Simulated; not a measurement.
Consider the redistribution: `C[B]([SiH3])[SnH3]` + `B[O][Al]([OH])[F]` → `B[B]([SiH3])[SnH3]` + `C[O][Al]([OH])[F]`.

Program: an electronic-structure code. Geometries: PBE0-D4/def2-TZVP. ΔE: electronic, gas phase. CBS: MP2 limit from def2 TZ/QZ plus the TZ coupled-cluster correction, frozen cores. This one scheme is used for every species. Functionals use def2-TZVPP. Elements past krypton have def2 core potentials. For Sn outer-core shells are correlated without core-valence functions, which leaves a few kJ/mol of doubt a bond. One conformer a species, not always the lowest.

`C[B]([SiH3])[SnH3]`:

```xyz
13

C    -0.703   -0.677   -1.524
B    -0.057   -0.181   -0.204
Si    1.592   -1.033    0.575
Sn   -0.928    1.604    0.880
H    -0.487   -1.715   -1.792
H    -1.767   -0.467   -1.654
H    -0.180   -0.064   -2.283
H     2.531   -0.034    1.158
H     2.348   -1.896   -0.378
H     1.113   -1.900    1.694
H    -2.568    1.890    0.471
H    -0.054    3.021    0.473
H    -0.839    1.452    2.582
```

`B[O][Al]([OH])[F]`:

Cartesian coordinates in Å:
```
B 1.891 0.412 -0.249
O 0.571 0.227 -0.182
Al -1.074 -0.002 -0.066
O -1.668 -1.198 0.949
F -2.072 0.951 -0.952
H 2.420 1.179 0.511
H 2.531 -0.191 -1.072
H -2.599 -1.380 1.059
```

`B[B]([SiH3])[SnH3]`:

Z-matrix (Å, degrees):
```
Sn
B 1 2.314
B 1 2.829 2 33.7
H 1 1.706 2 116.7 3 3.3
H 1 1.708 2 107.2 3 124.9
H 1 1.708 2 106.6 3 -118.0
Si 2 1.987 1 115.5 3 -176.7
H 3 1.202 1 103.6 2 -118.9
H 3 1.202 1 103.9 2 118.2
H 7 1.492 2 104.5 1 82.6
H 7 1.486 2 113.6 1 -158.9
H 7 1.488 2 112.7 1 -34.7
```

`C[O][Al]([OH])[F]`:

Cartesian coordinates in Å:
```
C 1.165 0.540 -0.968
O 0.767 -0.483 -0.100
Al -0.590 -0.789 0.821
O -1.886 0.287 0.824
F -0.633 -2.161 1.722
H 1.363 0.128 -1.963
H 2.089 0.999 -0.603
H 0.407 1.326 -1.067
H -2.682 0.153 1.334
```

```json
{"species": "`C[B]([SiH3])[SnH3]`", "B2PLYP energy (Eh)": "-571.73081"}
{"species": "`B[O][Al]([OH])[F]`", "B2PLYP energy (Eh)": "-519.45162"}
{"species": "`B[B]([SiH3])[SnH3]`", "B2PLYP energy (Eh)": "-557.84142"}
{"species": "`C[O][Al]([OH])[F]`", "B2PLYP energy (Eh)": "-533.26009"}
```

Q: Work out ΔE.

A: ΔE = (-557.84142) + (-533.26009) − (-571.73081) − (-519.45162) = 0.08092 Eh = +2.20 eV. CCSD(T)/CBS gives +2.18 eV.

Largest T1 diagnostic among the species: 0.016.

From PBE to PBE0 (25 % exact exchange), in def2-TZVPP and without D4, ΔE moves by +0.10 eV. In def2-TZVPP, CCSD(T) changes the Hartree–Fock value by −0.21 eV (the triples alone add −0.04 eV) and MP2 changes it by −0.13 eV.

Wall-clock times of runs on species here (8 to 13 atoms): PBE0-D4/def2-TZVPP single point (4 runs), 3.4 to 4.5 s each on 2 to 4 threads; PBE0-D4/def2-TZVP relaxation (4 runs), 27 to 91 s each on 2 to 4 threads; CCSD(T)/def2-TZVPP single point (4 runs), 8 s to 5.5 min each on 2 to 4 threads, plus one NVIDIA H100 GPU for one of the runs; PBE0-D4/def2-TZVP vibrational analysis (3 runs), 2.1 to 4 min each on 2 to 4 threads. The processor was Arm Neoverse V1 (where recorded). Some hosts and some GPUs were shared with other jobs. The program was a development build.
